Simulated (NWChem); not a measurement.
System: BNH6; SMILES of its parts B.N

```xyz
8

B      0.0000     0.0000     0.9161
H      0.8345     0.8345     1.2417
H     -1.1400     0.3055     1.2417
H      0.3055    -1.1400     1.2417
N      0.0000     0.0000    -0.7196
H      0.9188    -0.2462    -1.0894
H     -0.2462     0.9188    -1.0894
H     -0.6726    -0.6726    -1.0894
```
Atoms are numbered in this order, from 1.

Program: NWChem. Pople sets run with spherical d functions. Coordinates come from a PBE0/def2-SVP optimisation. Level B3LYP/6-31G*: energy and gradient on several grids; changes count from the extra-fine grid, which is no exact limit either.

Question: Which is the coarsest grid (xcoarse; fine; coarse; xfine; medium) from which on the energy stays within 100 μHa and each gradient component within 200 μHa/bohr of xfine?

Answer: coarse.
```
grid     size of the energy change (μHa)  largest change of a gradient component (μHa/bohr)
-------  -------------------------------  -------------------------------------------------
xcoarse                               20                                               1000
coarse                              < 10                                                 80
medium                              < 10                                               < 30
fine                                < 10                                               < 30
xfine                               < 10                                               < 30
```
